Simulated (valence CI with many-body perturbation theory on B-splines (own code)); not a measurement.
# Level structure of Lr53+

Calculated by valence CI with perturbative core correlation (CI+MBPT): four valence electrons over a frozen Dirac-Fock core [Kr] 4d10, a basis of 7 s, 7 p, 7 d, 7 f, 4 g, 2 h functions for each j, with the one-electron correlation potential Σ1, the two-electron term Σ2, the three-electron term Σ3, Breit, model QED; selected CI, second order for the rest, scaled by the run's own slope (own B-spline code, finite nucleus).

No measured spectrum was set against this ion. As an estimate, large intervals hold to a few tenths of a per cent, small ones and those within an open d or f shell to about a per cent. The list stops below the first excitations out of the core.

Levels 46 to 90 of 107, with energies above the lowest level, (4f5/2^4) J=4. "Leading %" is the weight of the configuration and term that name the level; weights of strongly mixed levels are sums over their largest components and can fall short. In the jj column 3d3/2^4 stands for four electrons in 3d with j = 3/2.

```
No.  Configuration  Term   J  E (cm⁻¹)  Leading %  Second component      g              Leading jj
 46            4f⁴    ³H   5    554940         35       17 % 4f⁴ ³G  1.100  4f5/2^2 4f7/2^2 (88 %)
 47            4f⁴    ⁵D   2    556110         48       19 % 4f⁴ ³F  1.220  4f5/2^2 4f7/2^2 (93 %)
 48            4f⁴    ³G   4    559320         52       23 % 4f⁴ ³H  0.996  4f5/2^2 4f7/2^2 (96 %)
 49            4f⁴    ³G   3    561510         48       37 % 4f⁴ ³F  0.940  4f5/2^2 4f7/2^2 (91 %)
 50            4f⁴    ⁵D   3    563180         40       24 % 4f⁴ ³F  1.195  4f5/2^2 4f7/2^2 (93 %)
 51            4f⁴    ¹L   8    569210         52       44 % 4f⁴ ³K  1.045  4f5/2^2 4f7/2^2 (99 %)
 52            4f⁴    ⁵D   0    576730         57       27 % 4f⁴ ¹S         4f5/2^2 4f7/2^2 (95 %)
 53            4f⁴    ³K   7    580660         57       40 % 4f⁴ ³I  1.060  4f5/2^2 4f7/2^2 (98 %)
 54            4f⁴    ³H   5    604630         43       21 % 4f⁴ ³G  1.020  4f5/2^2 4f7/2^2 (90 %)
 55            4f⁴    ³G   3    607600         33       28 % 4f⁴ ³F  1.030  4f5/2^2 4f7/2^2 (92 %)
 56            4f⁴    ¹I   6    609050         46       31 % 4f⁴ ³I  1.029  4f5/2^2 4f7/2^2 (94 %)
 57            4f⁴    ³G   4    616280         32       26 % 4f⁴ ³F  1.039  4f5/2^2 4f7/2^2 (92 %)
 58            4f⁴    ³P   2    621660         36       26 % 4f⁴ ³F  1.122  4f5/2^2 4f7/2^2 (90 %)
 59            4f⁴    ³P   1    632970         48       36 % 4f⁴ ³D  1.115  4f5/2^2 4f7/2^2 (91 %)
 60            4f⁴    ³K   7    636320         47       39 % 4f⁴ ⁵I  1.061    4f5/2 4f7/2^3 (96 %)
 61            4f⁴    ⁵I   8    652610         46       24 % 4f⁴ ¹L  1.089    4f5/2 4f7/2^3 (93 %)
 62            4f⁴    ³H   4    659820         32       24 % 4f⁴ ³G  0.998  4f5/2^2 4f7/2^2 (72 %)
 63            4f⁴    ³F   2    673130         46       28 % 4f⁴ ³P  1.061  4f5/2^2 4f7/2^2 (65 %)
 64            4f⁴    ³H   6    682900         57       16 % 4f⁴ ⁵G  1.143  4f5/2^2 4f7/2^2 (53 %)
 65            4f⁴    ³L   9    693070         73       27 % 4f⁴ ³M  1.076   4f5/2 4f7/2^3 (100 %)
 66            4f⁴    ³G   4    696000         31       26 % 4f⁴ ³H  1.050    4f5/2 4f7/2^3 (76 %)
 67            4f⁴    ³I   5    696630         24       23 % 4f⁴ ⁵F  1.099    4f5/2 4f7/2^3 (95 %)
 68            4f⁴    ³D   1    698480         56       27 % 4f⁴ ³P  0.709    4f5/2 4f7/2^3 (98 %)
 69            4f⁴    ³F   3    701200         40       36 % 4f⁴ ³D  1.186    4f5/2 4f7/2^3 (98 %)
 70            4f⁴    ³F   2    709900         39       36 % 4f⁴ ³P  1.194    4f5/2 4f7/2^3 (73 %)
 71            4f⁴    ³H   6    716070         69       19 % 4f⁴ ¹I  1.111    4f5/2 4f7/2^3 (54 %)
 72            4f⁴    ¹G   4    721170         30       29 % 4f⁴ ³F  1.108  4f5/2^2 4f7/2^2 (66 %)
 73            4f⁴    ³I   7    725350         50       37 % 4f⁴ ¹K  1.058    4f5/2 4f7/2^3 (98 %)
 74            4f⁴    ³M  10    730960         56       44 % 4f⁴ ¹N  1.047    4f5/2 4f7/2^3 (97 %)
 75            4f⁴    ¹G   4    740160         46       24 % 4f⁴ ³F  1.058    4f5/2 4f7/2^3 (92 %)
 76            4f⁴    ³H   5    749310         34       25 % 4f⁴ ³G  1.125    4f5/2 4f7/2^3 (90 %)
 77            4f⁴    ³G   3    750630         42       36 % 4f⁴ ³F  0.932    4f5/2 4f7/2^3 (93 %)
 78            4f⁴    ³H   6    754180         28       25 % 4f⁴ ¹I  1.056    4f5/2 4f7/2^3 (95 %)
 79            4f⁴    ¹D   2    756680         52       25 % 4f⁴ ³D  0.977    4f5/2 4f7/2^3 (86 %)
 80            4f⁴    ³G   5    759370         52       30 % 4f⁴ ³H  1.089    4f5/2 4f7/2^3 (92 %)
 81            4f⁴    ¹I   6    762620         39       28 % 4f⁴ ³H  1.075    4f5/2 4f7/2^3 (87 %)
 82            4f⁴    ¹G   4    770980         32       27 % 4f⁴ ³H  1.063    4f5/2 4f7/2^3 (85 %)
 83            4f⁴    ³F   3    776310         40       25 % 4f⁴ ⁵D  1.153    4f5/2 4f7/2^3 (95 %)
 84            4f⁴    ³K   8    785270         50       45 % 4f⁴ ¹L  1.053    4f5/2 4f7/2^3 (98 %)
 85            4f⁴    ³I   7    801120         57       30 % 4f⁴ ³K  1.079    4f5/2 4f7/2^3 (98 %)
 86            4f⁴    ¹D   2    802400         35       32 % 4f⁴ ³P  1.150  4f5/2^2 4f7/2^2 (65 %)
 87            4f⁴    ³H   4    820520         53       32 % 4f⁴ ³F  0.984    4f5/2 4f7/2^3 (77 %)
 88            4f⁴    ³D   1    832850         49       32 % 4f⁴ ³P  0.995    4f5/2 4f7/2^3 (94 %)
 89            4f⁴    ³F   2    833350         51       34 % 4f⁴ ³P  1.012    4f5/2 4f7/2^3 (89 %)
 90            4f⁴    ¹F   3    835070         52       23 % 4f⁴ ³D  1.050    4f5/2 4f7/2^3 (95 %)
```

Where two levels of one J and parity lie close, their mixing, g and order are uncertain.

The calculation behind this took 2.4 min on one thread of Intel Xeon at 2.3 GHz. The host was shared with other jobs.
